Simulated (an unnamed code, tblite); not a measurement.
Spin states of cis-Ru(CN)2(CO)4 (RuC6N2O4), formally d⁶, each relaxed with PBE-D4/def2-SVP in the unnamed code. Electronic energies in the gas phase.

In the def2 sets Ru takes a core potential; there is no spin–orbit coupling. The xTB rows come from tblite. Correlated methods freeze 12 core orbitals; core or outer-core shells of Ru are correlated, in sets that lack core-valence functions. The rows differ in basis, and correlated rows in double-zeta sets carry the largest basis error. Single mean-field runs in def2-TZVP are fitted with def2-universal-jkfit. The name describes the singlet; other states may take another shape.

Singlet geometry (C2v within 0.1 Å):

Cartesian coordinates in Å:
```
Ru -0.050 -0.011 -0.155
C -0.511 1.160 1.471
N -0.798 1.846 2.382
C 0.476 -1.189 -1.631
O 0.802 -1.892 -2.479
C 1.325 -0.986 1.022
N 2.119 -1.564 1.668
C -1.391 0.994 -1.174
O -2.182 1.597 -1.750
C 1.388 1.286 -0.473
O 2.242 2.040 -0.584
C -1.347 -1.277 0.598
O -2.072 -2.003 1.105
```

Triplet geometry (Cs within 0.1 Å):

Cartesian coordinates in Å:
```
Ru 0.083 -0.160 -0.060
C 1.349 -1.275 -1.120
N 2.100 -1.948 -1.748
C -1.599 1.051 1.379
O -1.794 2.187 1.435
C 0.477 1.714 -0.635
N 0.739 2.811 -1.001
C -0.723 -1.742 0.868
O -1.162 -2.670 1.382
C 1.433 0.123 1.329
O 2.269 0.299 2.099
C -1.226 -0.191 -1.516
O -1.947 -0.199 -2.412
```

Run but left out: HF/STO-3G, HF/def2-SVP, HF/def2-TZVP, MP2/def2-SVP, MP2/def2-TZVP (triplet: ⟨S²⟩ 2.31 to 2.70, where a pure state has 2.00).

Only these spin states were relaxed. A quintet, which d6 allows, wasn't run and may lie lower.

| level | triplet − singlet (kJ/mol) | lowest of these | remarks |
| --- | --- | --- | --- |
| GFN1-xTB | 299.2 | singlet | – |
| GFN2-xTB | 309.7 | singlet | – |
| PBE-D4/def2-TZVP | 292.8 | singlet | – |
| revPBE-D4/def2-TZVP | 279.7 | singlet | – |
| BLYP-D4/def2-TZVP | 270.2 | singlet | – |
| r2SCAN-D4/def2-TZVP | 301.1 | singlet | – |
| PBE0-D4/def2-TZVP | 318.0 | singlet | – |
| CAM-B3LYP-D4/def2-TZVP | 321.5 | singlet | – |
| RPA@PBE/def2-TZVP | 321.1 | singlet | test for broken spin undecided (singlet) |
| CCSD/def2-SVP | 340.3 | singlet | spin-contaminated (⟨S²⟩ 2.32) (triplet), test for broken spin undecided (singlet) |
| CCSD(T)/def2-SVP | 343.9 | singlet | spin-contaminated (⟨S²⟩ 2.32) (triplet), test for broken spin undecided (singlet) |

```
  state  donor atoms  mean metal–ligand distance (Å)  range (Å)  Mulliken spin on the metal (PBE0)
singlet            6                           1.993  1.96–2.06                                  0
triplet            6                           2.072  1.96–2.52                               1.29
```

⟨S²⟩ at PBE0-D4/def2-TZVP: singlet 0.00 (pure 0.00), triplet 2.03 (pure 2.00).

Change of the triplet − singlet gap on mixing in exact exchange, in kJ/mol: PBE to PBE0 (25 % exact exchange) 25.2.

The xTB methods have no spin-polarisation term.

Time and hardware: 22 timed runs behind this (inputs of 13 atoms), on 1 to 2 threads of AMD EPYC 7R13, plus one NVIDIA H100 GPU for 18 of the runs. Among them: PBE-D4/def2-TZVP single point in the unnamed code (2 runs), 3.4 to 3.5 s each on one NVIDIA H100 GPU, with 2 threads; revPBE-D4/def2-TZVP single point in the unnamed code (2 runs), 2.7 to 4.5 s each on one NVIDIA H100 GPU, with 2 threads; r2SCAN-D4/def2-TZVP single point in the unnamed code (2 runs), 3.6 to 6 s each on one NVIDIA H100 GPU, with 2 threads; CAM-B3LYP-D4/def2-TZVP single point in the unnamed code (2 runs), 4.3 to 6 s each on one NVIDIA H100 GPU, with 2 threads; PBE-D4/def2-SVP relaxation in the unnamed code (2 runs), 12 to 74 s each on one NVIDIA H100 GPU, with 2 threads. Each time covers all that its run computed. The hosts and some GPUs were shared, and the unnamed code was a development build.
